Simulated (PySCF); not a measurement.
RhCp(CO)2, C7H5O2Rh (singlet state).
Bonds: Rh1–C2, Rh1–C3, Rh1–C4, Rh1–C5, Rh1–C6, Rh1–C12, Rh1–C14, C2–C3, C2–C6, C3–C4, C4–C5, C5–C6, C12–O13, C14–O15. Hydrogens: H7 on C2; H8 on C3; H9 on C4; H10 on C5; H11 on C6.

Level of theory: PBE0-D3(BJ)/def2-SVP geometry optimisation, gas phase, def2 core potentials past Kr (PySCF).

(1) What internal coordinates does the optimisation give?

Answers

(1) 
| bond | length (Å) |
| --- | --- |
| Rh1–C2 | 2.227 |
| Rh1–C3, Rh1–C6 | 2.299 |
| Rh1–C4 | 2.281 |
| Rh1–C5 | 2.264 |
| Rh1–C12, Rh1–C14 | 1.848 |
| C2–C3, C2–C6 | 1.434 |
| C2–H7 and 4 like bonds | 1.089 |
| C3–C4, C5–C6 | 1.410 |
| C4–C5 | 1.446 |
| C12–O13, C14–O15 | 1.146 |

Bonds in one row agree within 0.01 Å and their mean is given. A selection of angles:
| angle | degrees |
| --- | --- |
| C2–Rh1–C3 | 36.9 |
| C2–Rh1–C4 | 61.0 |
| C2–Rh1–C12 | 102.9 |
| C2–Rh1–C14 | 166.9 |
| C3–Rh1–C4 | 35.8 |
| C3–Rh1–C12 | 117.9 |
| C3–Rh1–C14 | 137.0 |
| C4–Rh1–C12 | 152.4 |
| C4–Rh1–C14 | 107.9 |
| C5–Rh1–C12 | 156.5 |
| C5–Rh1–C14 | 106.0 |
| C6–Rh1–C12 | 120.9 |
| C6–Rh1–C14 | 133.2 |
| C12–Rh1–C14 | 90.0 |
| Rh1–C2–C3 | 74.4 |
| Rh1–C2–H7 | 122.6 |
| C3–C2–C6 | 109.0 |
| C3–C2–H7 | 125.3 |
| Rh1–C3–C2 | 68.7 |
| Rh1–C3–C4 | 71.3 |
| C2–C3–C4 | 107.1 |
| C4–C3–H8 | 126.8 |
| Rh1–C12–O13 | 179.5 |

Torsions: C2–Rh1–C4–C3 -37° (synclinal); C2–Rh1–C5–C4 -79° (synclinal). The mirror-image conformer, all signs reversed, is as good.

Rh1 (rhodium bonded to 7 C) has angles from 35.8° to 166.9°. The 5 C–C bonds span 1.408 Å (C3–C4) to 1.446 Å (C4–C5), a spread of 0.038 Å. The 7 C–Rh bonds span 1.846 Å (Rh1–C12) to 2.302 Å (Rh1–C3), a spread of 0.456 Å.

No PBE0-D3(BJ)/def2-SVP frequencies stand behind this structure, so it isn't proved a minimum.

Run time: the PBE0-D3(BJ)/def2-SVP geometry optimisation behind this (15 atoms in its input) took 2.4 min of wall time on one thread of Intel Xeon 6975P-C, with a peak memory of 0.95 GiB. The host was shared with other jobs, which can slow a run.
